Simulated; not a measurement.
## Two structures, one formula

The two ends of one reaction step of C₂H₈AlN, closed shell (PBE0-D4/def2-TZVP).

A:

Al1  (-0.889, -0.688, 0.131)
C2  (0.448, 0.742, 0.033)
C3  (1.837, 0.367, 0.555)
N4  (-2.288, -0.672, -0.954)
H5  (-2.473, 0.021, -1.661)
H6  (-0.803, -1.895, 1.161)
H7  (0.514, 1.098, -1.002)
H8  (0.060, 1.598, 0.601)
H9  (2.531, 1.212, 0.527)
H10  (2.287, -0.437, -0.033)
H11  (1.797, 0.015, 1.589)
H12  (-3.022, -1.361, -0.945)
(Å)

B:

```csv
atom,x (Å),y (Å),z (Å)
Al1,-1.6009,-1.0748,0.5886
C2,0.3840,1.1813,-0.0839
C3,1.5175,0.1769,0.0257
N4,-2.3223,-1.7555,-0.7047
H5,-0.4661,0.7747,-0.6527
H6,-1.2388,-0.7459,2.0714
H7,0.6950,2.0778,-0.6250
H8,0.0277,1.5045,0.8980
H9,2.3762,0.6066,0.5452
H10,1.8493,-0.1560,-0.9592
H11,1.2274,-0.7188,0.5867
H12,-2.4490,-1.8709,-1.6902
```

Computed with an electronic-structure code (basis: def2-TZVPP); correlated methods freeze the cores. B3LYP uses VWN-RPA correlation.

Question: Which structure is lower at CCSD(T), and by how much? (An estimate is asked for; the value comes from the calculation.)

Answer: Computed: A, by 57.28 kcal/mol (electronic energy, against the other). By their contacts, A is C₂H₈AlN ([CH3][CH2][AlH][NH2]) and B is a complex of AlNH₂ ([NH][AlH]) + C₂H₆ (CC).

All methods give the same order:

```json
{"method": "SPW92", "E(B) − E(A) (kcal/mol)": "57.37"}
{"method": "PBE-D4", "E(B) − E(A) (kcal/mol)": "54.21"}
{"method": "BLYP-D4", "E(B) − E(A) (kcal/mol)": "51.49"}
{"method": "r2SCAN-D4", "E(B) − E(A) (kcal/mol)": "57.85"}
{"method": "B97M-V", "E(B) − E(A) (kcal/mol)": "58.50"}
{"method": "PBE0-D4", "E(B) − E(A) (kcal/mol)": "59.65"}
{"method": "B3LYP-D4", "E(B) − E(A) (kcal/mol)": "56.39"}
{"method": "r2SCAN0-D4", "E(B) − E(A) (kcal/mol)": "61.48"}
{"method": "BHLYP-D4", "E(B) − E(A) (kcal/mol)": "61.97"}
{"method": "CAM-B3LYP-D4", "E(B) − E(A) (kcal/mol)": "59.55"}
{"method": "wB97X-V", "E(B) − E(A) (kcal/mol)": "61.06"}
{"method": "wB97M-V", "E(B) − E(A) (kcal/mol)": "59.27"}
{"method": "B2PLYP", "E(B) − E(A) (kcal/mol)": "56.26"}
{"method": "PBE-QIDH", "E(B) − E(A) (kcal/mol)": "61.04"}
{"method": "RPA on PBE", "E(B) − E(A) (kcal/mol)": "55.29"}
{"method": "HF", "E(B) − E(A) (kcal/mol)": "66.01"}
{"method": "MP2", "E(B) − E(A) (kcal/mol)": "56.71"}
{"method": "CCSD", "E(B) − E(A) (kcal/mol)": "59.63"}
{"method": "CCSD(T)", "E(B) − E(A) (kcal/mol)": "57.28"}
```

The T1 diagnostic stays at or below 0.018.

Labels in which every atom is bracketed show which atoms are joined, not bond orders.

For scale, one of the runs: CCSD(T)/def2-TZVPP, 247 basis functions, launched by `dft run in.yaml --threads 4 --pin off --events-out ev --progress --plain --max-ram 9574MiB`. The run took 26 s on 4 CPU threads of an AMD EPYC 9R45 (shared host), with 5 GiB of host memory at its peak.
